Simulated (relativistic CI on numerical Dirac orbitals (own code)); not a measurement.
Energy levels of Cn⁴⁵⁺

Method of calculation: Dirac-Coulomb-Breit CI, separate exchange-only KLI orbitals for each configuration, QED by a radiative potential, unscaled Slater integrals (own radial code, finite nucleus).

Configurations in the expansion (outside the closed core [Kr] 4d10): 4f14 5s2 5p5, 4f14 5s2 5p4 5d, 4f14 5s 5p6, 4f14 5s2 5p4 5f, 4f14 5s 5p5 5d, 4f14 5s2 5p4 5g, 4f14 5s 5p5 5f, 4f14 5s2 5p3 5d 5f, 4f14 5s 5p5 5g, 4f14 5s2 5p4 6s, 4f13 5s2 5p6, 4f14 5s 5p4 5d2, 4f14 5p6 5d, 4f14 5s2 5p4 6p, 4f14 5p6 5f, 4f14 5s2 5p3 5f 6s, 4f14 5s 5p4 5d 6s, 4f14 5p6 6s, 4f14 5s2 5p4 6d, 4f14 5s 5p5 6s, 4f13 5s2 5p5 5d, 4f14 5s2 5p3 5f 5g, 4f14 5s 5p4 5d 5g, 4f14 5p6 5g, 4f14 5p5 5d2, 4f14 5p4 5d3, 4f14 5p4 5d2 5f, 4f14 5p4 5d2 5g, 4f14 5s2 5p3 5d 6s, 4f14 5s2 5p2 5d2 6s, 4f14 5s2 5p2 5d 5f 6s, 4f14 5s 5p3 5d2 6s, 4f14 5s2 5p2 5d 5g 6s, 4f14 5s 5p3 5d 5f 6s, 4f14 5s2 5p3 6s2, 4f14 5s2 5p2 5d 6s2, 4f14 5s2 5p2 5f 6s2, 4f14 5s 5p3 5d 6s2, 4f14 5s2 5p2 5g 6s2, 4f14 5s 5p3 5f 6s2. Double excitations out of closed p, d and f shells are left out; levels of such configurations are missing from the list, as are those of other unlisted configurations, and high levels can miss mixing partners. These lack a partner that the ground configuration has and come out too high: 4f14 5s2 5p4 6s, 4f13 5s2 5p6, 4f14 5s2 5p4 6p, 4f14 5s2 5p4 6d, 4f13 5s2 5p5 5d.

The lowest level is 4f14 5s2 5p5 2P°_3/2, with 100 % of that term; Hund's rules for 4f14 5s2 5p5 give 2P° with J = 3/2, in agreement.

| No. | Configuration | Term | J | E (eV) | % | Lifetime (s) | jj configuration (%) |
| --- | --- | --- | --- | --- | --- | --- | --- |
| 1 | 4f14 5s2 5p5 | 2P° | 3/2 | 0.000 | 100 |  | 5p3/2^3 (100) |
| 2 | 5p4(3P) 5d | 4D | 3/2 | 161.980 | 33 | 1.16e-10 | 5p3/2^2 5d3/2 (100) |
| 3 | 5p4(3P) 5d | 4D | 5/2 | 165.018 | 35 | 5.78e-11 | 5p3/2^2 5d3/2 (97) |
| 4 | 5p4(3P) 5d | 4P | 1/2 | 165.313 | 51 | 1.06e-11 | 5p3/2^2 5d3/2 (98) |
| 5 | 5p4(3P) 5d | 2F | 7/2 | 166.467 | 37 | 5.83e-03 | 5p3/2^2 5d3/2 (99) |
| 6 | 5p4(1S) 5d | 2D | 3/2 | 174.696 | 67 | 1.01e-10 | 5p3/2^2 5d3/2 (99) |
| 7 | 5p4(1D) 5d | 2F | 7/2 | 205.792 | 49 | 2.31e-06 | 5p3/2^2 5d5/2 (99) |
| 8 | 5p4(3P) 5d | 4F | 9/2 | 206.767 | 67 | 2.64e-06 | 5p3/2^2 5d5/2 (100) |
| 9 | 5p4(3P) 5d | 2P | 1/2 | 210.891 | 59 | 2.33e-12 | 5p3/2^2 5d5/2 (98) |
| 10 | 5p4(1S) 5d | 2D | 5/2 | 218.499 | 55 | 1.20e-10 | 5p3/2^2 5d5/2 (100) |
| 11 | 5p4(3P) 5d | 2P | 3/2 | 224.293 | 43 | 6.47e-13 | 5p3/2^2 5d5/2 (98) |
| 12 | 5p4(3P) 5d | 2D | 5/2 | 228.120 | 62 | 4.55e-13 | 5p3/2^2 5d5/2 (97) |
| 13 | 4f14 5s2 5p5 | 2P° | 1/2 | 262.383 | 100 | 3.74e-09 | 5p1/2 5p3/2^4 (100) |
| 14 | 4f14 5s 5p6 | 2S | 1/2 | 379.352 | 91 | 2.34e-13 | 5s (91) |
| 15 | 5p4(3P) 5d | 4D | 1/2 | 420.148 | 81 | 9.30e-12 | 5p1/2 5p3/2^3 5d3/2 (98) |
| 16 | 5p4(1D) 5f | 2F° | 5/2 | 422.089 | 41 | 6.94e-13 | 5p3/2^2 5f5/2 (99) |
| 17 | 5p4(1D) 5f | 2D° | 3/2 | 423.593 | 39 | 6.91e-13 | 5p3/2^2 5f5/2 (97) |
| 18 | 5p4(3P) 5d | 4F | 3/2 | 424.602 | 34 | 4.57e-11 | 5p1/2 5p3/2^3 5d3/2 (98) |
| 19 | 5p4(3P) 5f | 4F° | 7/2 | 425.105 | 40 | 6.43e-13 | 5p3/2^2 5f5/2 (90) |
| 20 | 5p4(3P) 5f | 4D° | 1/2 | 426.251 | 66 | 6.89e-13 | 5p3/2^2 5f5/2 (99) |
| 21 | 5p4(3P) 5f | 2G° | 9/2 | 426.888 | 36 | 5.66e-13 | 5p3/2^2 5f5/2 (99) |
| 22 | 5p4(3P) 5d | 4F | 5/2 | 427.446 | 50 | 5.22e-12 | 5p1/2 5p3/2^3 5d3/2 (99) |
| 23 | 5p4(1D) 5d | 2G | 7/2 | 428.464 | 59 | 7.02e-09 | 5p1/2 5p3/2^3 5d3/2 (99) |
| 24 | 5p4(1S) 5f | 2F° | 5/2 | 434.394 | 59 | 6.30e-13 | 5p3/2^2 5f5/2 (88) |
| 25 | 5p4(1D) 5f | 2G° | 9/2 | 435.595 | 50 | 8.16e-13 | 5p3/2^2 5f7/2 (99) |
| 26 | 5p4(3P) 5f | 4G° | 11/2 | 436.654 | 67 | 7.62e-13 | 5p3/2^2 5f7/2 (100) |
| 27 | 5p4(3P) 5f | 2D° | 3/2 | 440.329 | 47 | 9.28e-13 | 5p3/2^2 5f7/2 (98) |
| 28 | 5p4(3P) 5d | 2D | 5/2 | 441.495 | 44 | 1.11e-13 | 5p1/2 5p3/2^3 5d3/2 (99) |
| 29 | 5p4(1D) 5d | 2S | 1/2 | 441.819 | 32 | 8.04e-14 | 5p1/2 5p3/2^3 5d3/2 (93) |
| 30 | 5p4(1D) 5d | 2P | 3/2 | 442.139 | 39 | 1.15e-13 | 5p1/2 5p3/2^3 5d3/2 (98) |
| 31 | 5p4(3P) 5f | 2F° | 7/2 | 444.209 | 58 | 8.82e-13 | 5p3/2^2 5f7/2 (91) |
| 32 | 5p4(3P) 5f | 2D° | 5/2 | 445.997 | 47 | 8.75e-13 | 5p3/2^2 5f7/2 (88) |
| 33 | 5p4(1S) 5f | 2F° | 7/2 | 447.918 | 64 | 8.24e-13 | 5p3/2^2 5f7/2 (99) |
| 34 | 5p4(3P) 5d | 4D | 7/2 | 465.817 | 46 | 5.03e-09 | 5p1/2 5p3/2^3 5d5/2 (99) |
| 35 | 5p4(3P) 5d | 2P | 3/2 | 468.999 | 50 | 4.48e-11 | 5p1/2 5p3/2^3 5d5/2 (99) |
| 36 | 5p4(3P) 5d | 2F | 5/2 | 470.664 | 46 | 3.15e-09 | 5p1/2 5p3/2^3 5d5/2 (99) |
| 37 | 5p4(1D) 5d | 2G | 9/2 | 470.894 | 67 | 6.48e-09 | 5p1/2 5p3/2^3 5d5/2 (99) |
| 38 | 5p4(1D) 5d | 2D | 5/2 | 473.244 | 50 | 2.12e-10 | 5p1/2 5p3/2^3 5d5/2 (99) |
| 39 | 5p4(1D) 5d | 2F | 7/2 | 476.544 | 73 | 6.28e-09 | 5p1/2 5p3/2^3 5d5/2 (99) |
| 40 | 5p4(3P) 5d | 2D | 3/2 | 491.924 | 65 | 3.96e-13 | 5p1/2 5p3/2^3 5d5/2 (96) |
| 41 | 5p4(3P) 5d | 2P | 1/2 | 495.514 | 64 | 3.12e-13 | 5p1/2 5p3/2^3 5d5/2 (95) |
| 42 | 5p4(3P) 6s | 4P | 5/2 | 525.381 | 67 | 7.20e-13 | 5p3/2^2 6s (100) |
| 43 | 5p4(3P) 6s | 2P | 3/2 | 528.334 | 56 | 1.18e-13 | 5p3/2^2 6s (99) |
| 44 | 5p4(1S) 6s | 2S | 1/2 | 534.698 | 65 | 2.23e-13 | 5p3/2^2 6s (99) |
| 45 | 4f14 5s 5p5 5d | 4P° | 1/2 | 540.742 | 89 | 2.98e-13 | 5s 5p3/2^3 5d3/2 (99) |

Energies count from the lowest computed level; ° marks odd parity; lifetimes are radiative, by E1, M1, E2, M2, E3 decay to levels of this space only. Percentages are summed over parent terms; the parents shown are those of the largest component, closed shells are left out there. Filled j subshells are mostly left out of the jj labels.

The mean weight of the leading LS term, summed over parents, in these 45 levels is 57 %, and that of the leading jj configuration (from the same eigenvectors) 98 %, so jj coupling describes them better and the LS labels are nominal.

At this charge energies of transitions that change n are usually good to better than 1 %, and those within a shell (Δn = 0) to a few per cent.

LS names give the leading component of a level, which can be under half, so a name can repeat, a term be missing and a line seem to break the LS rules.

Timing: the run behind this took 12 s of wall time on one thread of Arm Neoverse V2. The host was shared with other jobs, which can slow a run.
